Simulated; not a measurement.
`C[Se][SiH2]N` + `[CH3][AlH2]` → `[CH3][AlH][Se]C` + `N[SiH3]`  (formal exchange of groups at the Se–Si bond)

Program: an electronic-structure code. Geometries: PBE0-D4/def2-TZVP. ΔE: electronic, gas phase. CCSD(T)/CBS adds triple-zeta CCSD(T) − MP2 to the extrapolated MP2 energy (def2 sets, frozen cores). This one scheme is used for every species. Functionals use def2-TZVPP. B3LYP here is the variant with VWN-RPA as its local correlation; programs differ in this. HSE06 is defined as in plane-wave codes. For Se outer-core shells are correlated without core-valence functions, which leaves a few kJ/mol of doubt a bond. Scalar relativity is left out up to krypton. Each species was taken in one conformer, which may not be the lowest.

```
             level  ΔE (kJ/mol)  difference from CCSD(T)/CBS
            PBE-D4        -51.0                          3.9
         revPBE-D4        -48.3                          6.6
           BLYP-D4        -51.1                          3.8
         r2SCAN-D4        -54.8                          0.1
            B97M-V        -43.9                         11.0
           PBE0-D4        -52.4                          2.5
          B3LYP-D4        -52.8                          2.1
        r2SCANh-D4        -54.9                          0.0
        r2SCAN0-D4        -55.1                         -0.2
          HSE06-D4        -52.6                          2.3
          BHLYP-D4        -54.9                          0.0
      CAM-B3LYP-D4        -53.2                          1.7
           ωB97M-V        -52.3                          2.6
            B2PLYP        -56.1                         -1.2
          PBE-QIDH        -55.1                         -0.2
               PBE        -52.7                          2.2
            revPBE        -53.1                          1.8
              BLYP        -55.1                         -0.2
            r2SCAN        -55.1                         -0.2
              PBE0        -53.8                          1.1
             B3LYP        -55.7                         -0.8
           r2SCANh        -55.3                         -0.4
           r2SCAN0        -55.5                         -0.6
             BHLYP        -57.0                         -2.1
         CAM-B3LYP        -54.7                          0.2
           LC-ωPBE        -52.4                          2.5
RPA@PBE/def2-TZVPP        -56.9                         -2.0
       HF/def2-SVP        -60.5                         -5.6
      MP2/def2-SVP        -59.4                         -4.5
     CCSD/def2-SVP        -60.8                         -5.9
  CCSD(T)/def2-SVP        -60.7                         -5.8
     HF/def2-TZVPP        -59.4                         -4.5
    MP2/def2-TZVPP        -56.1                         -1.2
SCS-MP2/def2-TZVPP        -56.6                         -1.7
CCSD(T)/def2-TZVPP        -57.1                         -2.2
     HF/def2-QZVPP        -58.9                         -4.0
    MP2/def2-QZVPP        -54.6                          0.3
SCS-MP2/def2-QZVPP        -55.3                         -0.4
      HF/CBS(def2)        -58.8                         -3.9
    CCSD/CBS(def2)        -55.1                         -0.2
       CCSD(T)/CBS        -54.9                            0
```

Largest T1 diagnostic among the species: 0.010.

Leaving LDA and LC-ωPBE aside and taking each functional with its dispersion term where it has one, the values spread over 12.3 kJ/mol, from B2PLYP to B97M-V. At CCSD(T), def2-SVP lies −5.8 kJ/mol from the extrapolated value and def2-TZVPP −2.2 kJ/mol.

CCSD(T)/CBS has its own doubt, a few kJ/mol and more with outer-core shells, so smaller differences from it don't rank the levels.

Wall-clock times of runs on species here (7 to 11 atoms): LC-wPBE/def2-TZVPP single point (2 runs), 0.7 to 2.3 s each on 4 threads; PBE-D4/def2-TZVPP single point (4 runs), 0.65 to 3.7 s each on 2 to 4 threads; B3LYP-D4/def2-TZVPP single point (4 runs), 0.85 to 7 s each on 2 to 4 threads; r2SCAN0-D4/def2-TZVPP single point (4 runs), 1.2 to 7 s each on 2 to 4 threads; PBE0-D4/def2-TZVP relaxation (4 runs), 4 s to 1.9 min each on 2 to 4 threads; CCSD(T)/def2-QZVPP single point (2 runs), 49 s to 6.2 min each on 2 to 4 threads. They ran on Arm Neoverse V1 or Arm Neoverse V2 (where recorded). Some hosts were shared with other jobs. The program was a development build.
